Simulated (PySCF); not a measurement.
PySCF job for Ga(H)2(OEt) (C2H7GaO), SMILES CC[O][GaH2], PBE/def2-TZVP. Geometry: TPSSh-D3(BJ)/def2-SVP. One conformer was computed; it need not be the lowest.

```python
import numpy as np
from pyscf import gto, scf, dft, lo
from pyscf.data import radii
from pyscf.prop.polarizability import rks as pol

mol = gto.M(
    atom='''
    Ga   -0.12356059   -1.08850120   -0.00000000
    H     0.73426372   -2.38821961    0.00000000
    H    -1.68065021   -0.94651898    0.00000000
    O     0.92066504    0.36272143   -0.00000000
    C     0.63962565    1.74543534    0.00000000
    C    -0.83796875    2.11311142    0.00000000
    H     1.12930178    2.19217721    0.88591233
    H     1.12930178    2.19217721   -0.88591233
    H    -1.35030025    1.71610595    0.89186462
    H    -0.95650006    3.20865730   -0.00000001
    H    -1.35030026    1.71610595   -0.89186462
    ''',
    basis='def2-TZVP',
    charge=0,
    spin=0,
    symmetry=True,
    max_memory=1600,
    verbose=4,
)
mf = dft.RKS(mol, xc='pbe').density_fit(auxbasis='def2-universal-jkfit')
mf.grids.level = 3
mf.conv_tol = 1e-10
mf.max_cycle = 100
mf.kernel()
mf.analyze()

# [left out here: the lines that compute and print the populations, bond orders and multipoles]
```

It prints:

```
PySCF version 2.14.0

[INPUT] verbose = 4
[INPUT] num. atoms = 11
[INPUT] num. electrons = 58
[INPUT] charge = 0
[INPUT] spin (= nelec alpha-beta = 2S) = 0
[INPUT] symmetry True subgroup None
[INPUT] Mole.unit = angstrom
[INPUT] Symbol           X                Y                Z      unit          X                Y                Z       unit  Magmom
[INPUT]  1 Ga    -0.123560590000  -1.088501200000   0.000000000000 AA   -0.233495674890  -2.056969154260   0.000000000000 Bohr   0.0
[INPUT]  2 H      0.734263720000  -2.388219610000   0.000000000000 AA    1.387557334004  -4.513080988216   0.000000000000 Bohr   0.0
[INPUT]  3 H     -1.680650210000  -0.946518980000   0.000000000000 AA   -3.175968608093  -1.788661643903   0.000000000000 Bohr   0.0
[INPUT]  4 O      0.920665040000   0.362721430000   0.000000000000 AA    1.739804778062   0.685444162211   0.000000000000 Bohr   0.0
[INPUT]  5 C      0.639625650000   1.745435340000   0.000000000000 AA    1.208717300747   3.298394760737   0.000000000000 Bohr   0.0
[INPUT]  6 C     -0.837968750000   2.113111420000   0.000000000000 AA   -1.583531438444   3.993201854491   0.000000000000 Bohr   0.0
[INPUT]  7 H      1.129301780000   2.192177210000   0.885912330000 AA    2.134071076184   4.142614543413   1.674131674075 Bohr   0.0
[INPUT]  8 H      1.129301780000   2.192177210000  -0.885912330000 AA    2.134071076184   4.142614543413  -1.674131674075 Bohr   0.0
[INPUT]  9 H     -1.350300250000   1.716105950000   0.891864620000 AA   -2.551697658432   3.242970246237   1.685379871989 Bohr   0.0
[INPUT] 10 H     -0.956500060000   3.208657300000  -0.000000010000 AA   -1.807523151530   6.063483524586  -0.000000018897 Bohr   0.0
[INPUT] 11 H     -1.350300260000   1.716105950000  -0.891864620000 AA   -2.551697677329   3.242970246237  -1.685379871989 Bohr   0.0

nuclear repulsion = 262.107614724266
point group symmetry = Cs
symmetry origin: [-2.28070393e-09 -5.53885238e-09 -3.25814850e-10]
symmetry axis x: [ 1.00000000e+00 -2.31482803e-09  8.70330079e-10]
symmetry axis y: [-2.31482803e-09 -1.00000000e+00  2.86260063e-10]
symmetry axis z: [-8.70330078e-10  2.86260064e-10  1.00000000e+00]
num. orbitals of irrep A' = 122
num. orbitals of irrep A" = 61
number of shells = 77
number of NR pGTOs = 294
number of NR cGTOs = 183
basis = def2-TZVP
ecp = {}


[settings echo left out]
init E= -2079.59589729983
HOMO (A') = -0.304115956224408  LUMO (A") = -0.085301167496949  gap/eV = 5.95425
cycle= 1 E= -2079.8286410665  delta_E= -0.233  |g|= 1.35  |ddm|=  2.4
HOMO (A') = -0.0491220683236051  LUMO (A') = 0.00456188905454624  gap/eV = 1.46081
cycle= 2 E= -2077.00353810783  delta_E= 2.83  |g|= 3.55  |ddm|= 4.08
HOMO (A') = -0.225948652643936  LUMO (A") = -0.0572200941219334  gap/eV = 4.59134
cycle= 3 E= -2079.92068092533  delta_E= -2.92  |g|= 0.885  |ddm|= 3.91
HOMO (A') = -0.232551921535385  LUMO (A") = -0.0544538681867239  gap/eV = 4.84629
cycle= 4 E= -2080.06882563897  delta_E= -0.148  |g|= 0.142  |ddm|= 0.604
HOMO (A") = -0.227539729934061  LUMO (A") = -0.0759801204897617  gap/eV = 4.12415
cycle= 5 E= -2080.07116675698  delta_E= -0.00234  |g|= 0.0777  |ddm|= 0.222
HOMO (A") = -0.231432047249888  LUMO (A") = -0.0703855228638224  gap/eV = 4.38230
cycle= 6 E= -2080.07278222246  delta_E= -0.00162  |g|= 0.0328  |ddm|= 0.085
HOMO (A") = -0.231641856074993  LUMO (A") = -0.0697876163257849  gap/eV = 4.40428
cycle= 7 E= -2080.07299510389  delta_E= -0.000213  |g|= 0.00828  |ddm|= 0.0186
HOMO (A") = -0.232547467060969  LUMO (A") = -0.0702048630698329  gap/eV = 4.41757
cycle= 8 E= -2080.07301029786  delta_E= -1.52e-05  |g|= 0.00186  |ddm|= 0.00736
HOMO (A") = -0.232602759578643  LUMO (A") = -0.0701300453570246  gap/eV = 4.42111
cycle= 9 E= -2080.07301106921  delta_E= -7.71e-07  |g|= 0.000468  |ddm|= 0.0018
HOMO (A") = -0.232634805215063  LUMO (A") = -0.0701348876613643  gap/eV = 4.42185
cycle= 10 E= -2080.07301112562  delta_E= -5.64e-08  |g|= 0.000143  |ddm|= 0.000493
HOMO (A") = -0.232632990369882  LUMO (A") = -0.0701316586804852  gap/eV = 4.42189
cycle= 11 E= -2080.07301113023  delta_E= -4.6e-09  |g|= 4.94e-05  |ddm|= 0.00012
HOMO (A") = -0.232633929872366  LUMO (A") = -0.0701316694578047  gap/eV = 4.42191
cycle= 12 E= -2080.07301113073  delta_E= -5.03e-10  |g|= 5.46e-06  |ddm|= 3.45e-05
HOMO (A") = -0.232633904080476  LUMO (A") = -0.0701317755516939  gap/eV = 4.42191
cycle= 13 E= -2080.07301113074  delta_E= -1.32e-11  |g|= 1.83e-06  |ddm|= 8.09e-06
HOMO (A") = -0.23263393983672  LUMO (A") = -0.0701320113964101  gap/eV = 4.42190
Extra cycle  E= -2080.07301113075  delta_E= -3.18e-12  |g|= 2.02e-06  |ddm|= 4.42e-06
converged SCF energy = -2080.07301113075
**** SCF Summaries ****
Total Energy =                       -2080.073011130747091
Nuclear Repulsion Energy =             262.107614724266455
One-electron Energy =                -3416.292382262970477
Two-electron Energy =                 1074.111756407956818
Two-electron Coulomb Energy =         1170.700605747006875
[...]
pop of  0 Ga 3px          1.99988
pop of  0 Ga 3py          1.99986
pop of  0 Ga 3pz          1.99985
pop of  0 Ga 4px          0.69764
pop of  0 Ga 4py          0.56293
pop of  0 Ga 4pz          0.20855
pop of  0 Ga 5px          0.01186
pop of  0 Ga 5py          0.00825
pop of  0 Ga 5pz          0.00089
pop of  0 Ga 6px          0.00017
pop of  0 Ga 6py          0.00017
pop of  0 Ga 6pz          0.00007
pop of  0 Ga 3dxy         1.99627
pop of  0 Ga 3dyz         1.99866
pop of  0 Ga 3dz^2        1.99630
pop of  0 Ga 3dxz         1.99857
pop of  0 Ga 3dx2-y2      1.99743
pop of  0 Ga 4dxy         0.00257
pop of  0 Ga 4dyz         0.00270
pop of  0 Ga 4dz^2        0.00094
pop of  0 Ga 4dxz         0.00136
pop of  0 Ga 4dx2-y2      0.00315
pop of  0 Ga 5dxy         0.00098
pop of  0 Ga 5dyz         0.00234
pop of  0 Ga 5dz^2        0.00057
pop of  0 Ga 5dxz         0.00099
pop of  0 Ga 5dx2-y2      0.00136
pop of  0 Ga 6dxy         0.00051
pop of  0 Ga 6dyz         0.00032
pop of  0 Ga 6dz^2        0.00026
pop of  0 Ga 6dxz         0.00010
pop of  0 Ga 6dx2-y2      0.00061
pop of  0 Ga 4f-3         0.00026
pop of  0 Ga 4f-2         0.00022
pop of  0 Ga 4f-1         0.00027
pop of  0 Ga 4f+0         0.00040
pop of  0 Ga 4f+1         0.00018
pop of  0 Ga 4f+2         0.00011
pop of  0 Ga 4f+3         0.00103
pop of  1 H 1s            1.04497
pop of  1 H 2s            0.00229
pop of  1 H 3s            0.00031
pop of  1 H 2px           0.00071
pop of  1 H 2py           0.00134
pop of  1 H 2pz           0.00009
pop of  2 H 1s            1.06312
pop of  2 H 2s            0.00266
pop of  2 H 3s            0.00081
pop of  2 H 2px           0.00195
pop of  2 H 2py           0.00015
pop of  2 H 2pz           0.00009
pop of  3 O 1s            1.99993
pop of  3 O 2s            1.62959
pop of  3 O 3s            0.00268
pop of  3 O 4s            0.00043
pop of  3 O 5s            0.00006
pop of  3 O 2px           1.78368
pop of  3 O 2py           1.32691
pop of  3 O 2pz           1.75421
pop of  3 O 3px           0.00532
pop of  3 O 3py           0.00239
pop of  3 O 3pz           0.00407
pop of  3 O 4px           0.00029
pop of  3 O 4py           0.00013
pop of  3 O 4pz           0.00016
pop of  3 O 3dxy          0.00178
pop of  3 O 3dyz          0.00022
pop of  3 O 3dz^2         0.00127
pop of  3 O 3dxz          0.00110
pop of  3 O 3dx2-y2       0.00152
pop of  3 O 4dxy          0.00021
pop of  3 O 4dyz          0.00003
pop of  3 O 4dz^2         0.00017
pop of  3 O 4dxz          0.00011
pop of  3 O 4dx2-y2       0.00005
pop of  3 O 4f-3          0.00019
pop of  3 O 4f-2          0.00001
pop of  3 O 4f-1          0.00016
pop of  3 O 4f+0          0.00008
pop of  3 O 4f+1          0.00004
pop of  3 O 4f+2          0.00006
pop of  3 O 4f+3          0.00022
pop of  4 C 1s            1.99986
pop of  4 C 2s            0.99078
pop of  4 C 3s            0.00288
pop of  4 C 4s            0.00070
pop of  4 C 5s            0.00007
pop of  4 C 2px           1.03387
pop of  4 C 2py           0.80552
pop of  4 C 2pz           1.13024
pop of  4 C 3px           0.00426
pop of  4 C 3py           0.00501
pop of  4 C 3pz           0.00309
pop of  4 C 4px           0.00037
pop of  4 C 4py           0.00079
pop of  4 C 4pz           0.00029
pop of  4 C 3dxy          0.00249
pop of  4 C 3dyz          0.00345
pop of  4 C 3dz^2         0.00127
pop of  4 C 3dxz          0.00070
pop of  4 C 3dx2-y2       0.00190
pop of  4 C 4dxy          0.00028
pop of  4 C 4dyz          0.00000
pop of  4 C 4dz^2         0.00019
pop of  4 C 4dxz          0.00026
pop of  4 C 4dx2-y2       0.00010
pop of  4 C 4f-3          0.00038
pop of  4 C 4f-2          0.00009
pop of  4 C 4f-1          0.00053
pop of  4 C 4f+0          0.00004
pop of  4 C 4f+1          0.00059
pop of  4 C 4f+2          0.00001
pop of  4 C 4f+3          0.00024
pop of  5 C 1s            1.99985
pop of  5 C 2s            1.03989
pop of  5 C 3s            0.00208
pop of  5 C 4s            0.00077
pop of  5 C 5s            0.00002
pop of  5 C 2px           1.04859
pop of  5 C 2py           1.12415
pop of  5 C 2pz           1.12721
pop of  5 C 3px           0.00260
pop of  5 C 3py           0.00143
pop of  5 C 3pz           0.00178
pop of  5 C 4px           0.00041
pop of  5 C 4py           0.00045
pop of  5 C 4pz           0.00020
pop of  5 C 3dxy          0.00042
pop of  5 C 3dyz          0.00066
pop of  5 C 3dz^2         0.00079
pop of  5 C 3dxz          0.00066
pop of  5 C 3dx2-y2       0.00100
pop of  5 C 4dxy          0.00021
pop of  5 C 4dyz          0.00012
pop of  5 C 4dz^2         0.00012
pop of  5 C 4dxz          0.00028
pop of  5 C 4dx2-y2       0.00019
pop of  5 C 4f-3          0.00049
pop of  5 C 4f-2          0.00008
pop of  5 C 4f-1          0.00054
pop of  5 C 4f+0          0.00001
pop of  5 C 4f+1          0.00067
pop of  5 C 4f+2          0.00004
pop of  5 C 4f+3          0.00022
pop of  6 H 1s            0.88532
pop of  6 H 2s            0.00416
pop of  6 H 3s            0.00264
pop of  6 H 2px           0.00032
pop of  6 H 2py           0.00026
pop of  6 H 2pz           0.00051
pop of  7 H 1s            0.88532
pop of  7 H 2s            0.00416
pop of  7 H 3s            0.00264
pop of  7 H 2px           0.00032
pop of  7 H 2py           0.00026
pop of  7 H 2pz           0.00051
pop of  8 H 1s            0.87798
pop of  8 H 2s            0.00328
pop of  8 H 3s            0.00231
pop of  8 H 2px           0.00021
pop of  8 H 2py           0.00010
pop of  8 H 2pz           0.00039
pop of  9 H 1s            0.87272
pop of  9 H 2s            0.00376
pop of  9 H 3s            0.00231
pop of  9 H 2px           0.00008
pop of  9 H 2py           0.00056
pop of  9 H 2pz           0.00005
pop of  10 H 1s           0.87798
pop of  10 H 2s           0.00328
pop of  10 H 3s           0.00231
pop of  10 H 2px          0.00021
pop of  10 H 2py          0.00010
pop of  10 H 2pz          0.00039
 [note: PySCF takes these on meta-Lowdin orbitals]
 ** Mulliken atomic charges  **
charge of    0Ga =      0.41623
charge of    1H =     -0.04972
charge of    2H =     -0.06879
charge of    3O =     -0.51707
charge of    4C =      0.00974
charge of    5C =     -0.35593
charge of    6H =      0.10679
charge of    7H =      0.10679
charge of    8H =      0.11572
charge of    9H =      0.12052
charge of   10H =      0.11572
Dipole moment(X, Y, Z, Debye): -0.95588,  0.56771, -0.00000
Mulliken charges [ 0.2759 -0.0546 -0.0659 -0.3058 -0.0335 -0.361   0.0937  0.0937  0.1195
  0.1184  0.1195] spin [0. 0. 0. 0. 0. 0. 0. 0. 0. 0. 0.]
lowdin charges [ 0.2237 -0.0869 -0.0905  0.046  -0.3861 -0.3302  0.1237  0.1237  0.1246
  0.1274  0.1246] spin [0. 0. 0. 0. 0. 0. 0. 0. 0. 0. 0.]
meta_lowdin charges [ 0.4162 -0.0497 -0.0688 -0.5171  0.0097 -0.3559  0.1068  0.1068  0.1157
  0.1205  0.1157] spin [0. 0. 0. 0. 0. 0. 0. 0. 0. 0. 0.]
IAO charges [ 0.5766 -0.1154 -0.1354 -0.5475 -0.0465 -0.4409  0.1359  0.1359  0.1435
  0.1503  0.1435] spin [0. 0. 0. 0. 0. 0. 0. 0. 0. 0. 0.]
bond order Ga1-H2: Mayer 0.937, Wiberg (Lowdin) 0.964
bond order Ga1-H3: Mayer 0.900, Wiberg (Lowdin) 0.953
bond order Ga1-O4: Mayer 1.154, Wiberg (Lowdin) 1.505
bond order Ga1-C5: Mayer 0.040, Wiberg (Lowdin) 0.182
bond order O4-C5: Mayer 1.033, Wiberg (Lowdin) 1.548
bond order O4-C6: Mayer -0.015, Wiberg (Lowdin) 0.115
bond order C5-C6: Mayer 1.002, Wiberg (Lowdin) 1.328
bond order C5-H7: Mayer 0.947, Wiberg (Lowdin) 0.871
bond order C5-H8: Mayer 0.947, Wiberg (Lowdin) 0.871
bond order C6-H9: Mayer 0.961, Wiberg (Lowdin) 0.897
bond order C6-H10: Mayer 0.949, Wiberg (Lowdin) 0.895
bond order C6-H11: Mayer 0.961, Wiberg (Lowdin) 0.897
dipole / D [-0.9559  0.5677 -0.    ] traceless quadrupole (Buckingham) / D A [[-5.5063  0.8921  0.    ]
 [ 0.8921  2.1051 -0.    ]
 [ 0.     -0.      3.4012]]
ESP charges [ 0.6707 -0.1825 -0.2038 -0.5663  0.4746 -0.365  -0.043  -0.043   0.0969
  0.0646  0.0969]
Isotropic polarizability 60.9543804534
Polarizability anisotropy 25.637476824
```

The run converged.
